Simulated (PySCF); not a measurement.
Geometry (Å), atoms numbered from 1 in this order:
```xyz
19

Ru   -0.1225    0.4259   -0.9066
C     0.1006   -0.8209    1.0072
C    -0.0141   -2.3008    0.9278
C     1.2852   -0.0625    0.7778
C     0.9358    1.3337    0.7884
C    -0.4632    1.4304    1.0149
C    -0.9841    0.0953    1.1434
H    -0.2331   -2.5537   -0.1268
H    -0.8319   -2.6732    1.5592
H     0.9236   -2.7907    1.2220
H     2.2822   -0.4779    0.6405
H     1.6277    2.1682    0.6837
H    -1.0337    2.3526    1.1161
H    -2.0210   -0.1746    1.3358
C     1.0691    1.0077   -2.2157
O     1.8329    1.3962   -2.9747
C    -1.5572    1.2167   -1.7939
O    -2.4485    1.7386   -2.2874
F    -0.4105   -1.3175   -1.8270
```

Computed data (PySCF): geometry: PBE0-D3(BJ)/def2-SVP, NMR shieldings at KT2/pcSseg-1 (def2-TZVP on Ru)/GIAO. Fast rotation and ring inversion assumed for equivalent nuclei, no solvent, single conformer, scalar relativity only through the core potential.

Referencing at the same level of theory: TMS for 13C (σ = 183.22 ppm) and 1H (σ = 31.18 ppm); 17O (σ = 330.66 ppm) against H2O; CFCl3 for 19F (σ = 138.57 ppm).

| atoms | nucleus | count | δ (ppm) |
| --- | --- | --- | --- |
| O16/O18 | 17O | 2 | 394.0 |
| C2 | 13C | 1 | 125.9 |
| H8/H9/H10 | 1H | 3 | 1.78 |
| H11/H14 | 1H | 2 | 4.69 |
| F19 | 19F | 1 | -481.6 |
| C4/C7 | 13C | 2 | ? |
| C3 | 13C | 1 | 12.5 |
| C15/C17 | 13C | 2 | ? |
| H12/H13 | 1H | 2 | 4.46 |
| C5/C6 | 13C | 2 | ? |

Q: Fill in the missing shifts.

A: 
- C15/C17: 197.7 ppm, carbon bonded to O, Ru
- C4/C7: 80.5 ppm, carbon bonded to 2 C, Ru, H
- C5/C6: 78.7 ppm, carbon bonded to 2 C, Ru, H

Ru is described by an effective core potential, so it has no shielding of its own here; spin–orbit effects on the atoms bonded to it, which can be large, are absent, and the values of these neighbours are rough. Shifts are as computed, not scaled to solution data. Of 1309 compounds with measured shifts, 239 miss one by over three times the rms of a fit or turn the order of signals round; such compounds aren't used in these exercises. Unscaled 19F shifts against computed CFCl3 carry errors that often reach 10 to 50 ppm. Unscaled 17O shifts of doubly bonded oxygen tend to come out too high, by tens of ppm or more. Experimental scales use liquid or dissolved standards, which lie at an offset from isolated H2O (liquid H2O: subtract about 36 ppm).

The KT2/pcSseg-1 Ru:def2-TZVP NMR shielding run behind this (19 atoms in its input) took 5.2 min on one thread of Intel Xeon at 2.5 GHz, with a peak memory of 1.3 GiB. The host was shared with other jobs.
